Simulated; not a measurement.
Bk36+, configuration [Kr] 4d10 4f14 5s1. Calculated with a radial shooting solver on a logarithmic mesh with Libxc functionals: Dirac Kohn-Sham, BLYP, spin-unpolarised, spherical densities, finite nucleus; Fermi nuclear charge, rms radius 5.82 fm (estimated from 0.836 A^(1/3) + 0.57 fm).

Normalised radial functions P(r) = r R(r) (large component), r in bohr:

r,4p1/2,4d5/2,4f7/2
0.001463,0.1014,0.0001,0.0000
0.001663,0.1140,0.0002,0.0000
0.001905,0.1292,0.0003,0.0000
0.002165,0.1457,0.0004,0.0000
0.002461,0.1644,0.0006,0.0000
0.00282,0.1873,0.0008,0.0000
0.003205,0.2121,0.0012,0.0000
0.003642,0.2403,0.0017,0.0000
0.00414,0.2723,0.0024,0.0000
0.004743,0.3112,0.0035,0.0000
0.00539,0.3525,0.0050,0.0000
0.006127,0.3989,0.0072,0.0001
0.006963,0.4503,0.0101,0.0001
0.007978,0.5104,0.0146,0.0002
0.009067,0.5717,0.0205,0.0003
0.01031,0.6363,0.0286,0.0005
0.01171,0.7027,0.0397,0.0008
0.01342,0.7722,0.0559,0.0014
0.01525,0.8325,0.0767,0.0022
0.01733,0.8829,0.1044,0.0035
0.01986,0.9181,0.1434,0.0056
0.02257,0.9256,0.1914,0.0088
0.02565,0.8992,0.2524,0.0136
0.02916,0.8295,0.3286,0.0208
0.0334,0.6985,0.4279,0.0324
0.03796,0.5153,0.5387,0.0487
0.04315,0.2731,0.6648,0.0723
0.04904,-0.0215,0.8015,0.1060
0.05618,-0.3731,0.9488,0.1564
0.06386,-0.7101,1.0753,0.2218
0.07258,-1.0117,1.1714,0.3089
0.08315,-1.2385,1.2148,0.4295
0.0945,-1.3105,1.1746,0.5725
0.1074,-1.2030,1.0330,0.7447
0.1221,-0.8962,0.7758,0.9428
0.1399,-0.3675,0.3763,1.1729
0.159,0.2645,-0.0972,1.3935
0.1807,0.9364,-0.6219,1.5986
0.2053,1.5400,-1.1372,1.7655
0.2352,1.9937,-1.5973,1.8753
0.2674,2.1740,-1.8827,1.8952
0.3039,2.1029,-1.9852,1.8245
0.3454,1.8257,-1.9006,1.6662
0.3957,1.4000,-1.6411,1.4199
0.4497,0.9755,-1.2988,1.1426
0.5111,0.6058,-0.9317,0.8544
0.5856,0.3182,-0.5822,0.5721
0.6656,0.1504,-0.3308,0.3549
0.7564,0.0608,-0.1644,0.1969
0.8597,0.0206,-0.0704,0.0961
0.985,0.0053,-0.0237,0.0383
1.119,0.0012,-0.0070,0.0136
1.272,0.0002,-0.0017,0.0040
1.446,0.0000,-0.0003,0.0009
1.657,0.0000,0.0000,0.0001
1.883,0.0000,0.0000,0.0000

4p1/2: eigenvalue -2621.2 eV, 2 radial nodes at r = 0.0486, 0.151 bohr, <r> = 0.287 bohr, 90 % of the charge inside 0.416 bohr. 4d5/2: eigenvalue -1960.2 eV, 1 radial node at r = 0.155 bohr, <r> = 0.326 bohr, 90 % of the charge inside 0.479 bohr. 4f7/2: eigenvalue -1578.2 eV, 0 radial nodes, <r> = 0.310 bohr, 90 % of the charge inside 0.471 bohr.

Timing: the calculation behind this took 0.13 s (wall time) on one thread (processor not recorded).
